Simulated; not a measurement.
C9H16, a cluster cut from hexagonal diamond. The state is a triplet with charge 0. Geometry PBE-D4/def2-SVP, that of the neutral singlet; atoms count from 1.

```xyz
25

C    -1.000    1.067   -0.328
C    -0.667    0.561    1.089
C    -1.263   -1.618   -0.165
C    -0.898   -0.982    1.185
C     0.789    0.954    1.420
C    -0.086    0.356   -1.345
C    -0.308   -1.190   -1.290
C     1.377    0.747   -1.047
C     1.788    0.404    0.392
H    -2.069    0.894   -0.569
H    -0.845    2.166   -0.384
H    -1.333    1.069    1.817
H    -2.302   -1.330   -0.437
H    -1.276   -2.724   -0.075
H    -1.697   -1.203    1.923
H     0.017   -1.474    1.584
H     0.859    2.065    1.445
H     1.056    0.603    2.441
H    -0.335    0.716   -2.366
H    -0.699   -1.556   -2.262
H     0.670   -1.704   -1.152
H     1.493    1.841   -1.213
H     2.060    0.248   -1.769
H     1.862   -0.700    0.503
H     2.808    0.789    0.603
```

At PBE0-D4/def2-TZVP a singlet of charge 0 lies 7.52 eV below the triplet at the same geometry.

(1) Estimate the Mulliken populations from the PBE0/def2-TZVP orbitals of the program.

(2) Where does the spin sit?

(3) And the Mayer bond orders between heavy atoms (over 0.3)?

Results:

(1) 
```json
{"atom": "C1", "charge (e)": "0.16", "spin (α − β)": "-0.19"}
{"atom": "C2", "charge (e)": "0.18", "spin (α − β)": "0.02"}
{"atom": "C3", "charge (e)": "-0.05", "spin (α − β)": "-0.07"}
{"atom": "C4", "charge (e)": "-0.11", "spin (α − β)": "-0.10"}
{"atom": "C5", "charge (e)": "-0.10", "spin (α − β)": "-0.15"}
{"atom": "C6", "charge (e)": "0.18", "spin (α − β)": "0.02"}
{"atom": "C7", "charge (e)": "-0.11", "spin (α − β)": "-0.10"}
{"atom": "C8", "charge (e)": "-0.10", "spin (α − β)": "-0.15"}
{"atom": "C9", "charge (e)": "-0.17", "spin (α − β)": "0.04"}
{"atom": "H10", "charge (e)": "-0.09", "spin (α − β)": "0.24"}
{"atom": "H11", "charge (e)": "-0.05", "spin (α − β)": "0.20"}
{"atom": "H12", "charge (e)": "-0.14", "spin (α − β)": "0.44"}
{"atom": "H13", "charge (e)": "-0.01", "spin (α − β)": "0.15"}
{"atom": "H14", "charge (e)": "0.07", "spin (α − β)": "0.06"}
{"atom": "H15", "charge (e)": "0.00", "spin (α − β)": "0.23"}
{"atom": "H16", "charge (e)": "0.08", "spin (α − β)": "0.04"}
{"atom": "H17", "charge (e)": "0.01", "spin (α − β)": "0.12"}
{"atom": "H18", "charge (e)": "0.07", "spin (α − β)": "0.13"}
{"atom": "H19", "charge (e)": "-0.14", "spin (α − β)": "0.44"}
{"atom": "H20", "charge (e)": "0.00", "spin (α − β)": "0.23"}
{"atom": "H21", "charge (e)": "0.08", "spin (α − β)": "0.04"}
{"atom": "H22", "charge (e)": "0.01", "spin (α − β)": "0.12"}
{"atom": "H23", "charge (e)": "0.07", "spin (α − β)": "0.13"}
{"atom": "H24", "charge (e)": "0.09", "spin (α − β)": "0.03"}
{"atom": "H25", "charge (e)": "0.07", "spin (α − β)": "0.07"}
```
Mulliken values depend strongly on the basis.

(2) Summed by element: C -0.68, H 2.68, of 2 unpaired in all. Largest on single atoms: H12 0.44, H19 0.44, H10 0.24.

(3) C1–C2 1.02 (1.54 Å); C1–C6 1.02 (1.54 Å); C2–C4 1.06 (1.56 Å); C2–C5 1.09 (1.54 Å); C3–C4 1.04 (1.54 Å); C3–C7 1.04 (1.54 Å); C5–C9 1.00 (1.54 Å); C6–C7 1.06 (1.56 Å); C6–C8 1.09 (1.54 Å); C8–C9 1.00 (1.54 Å).
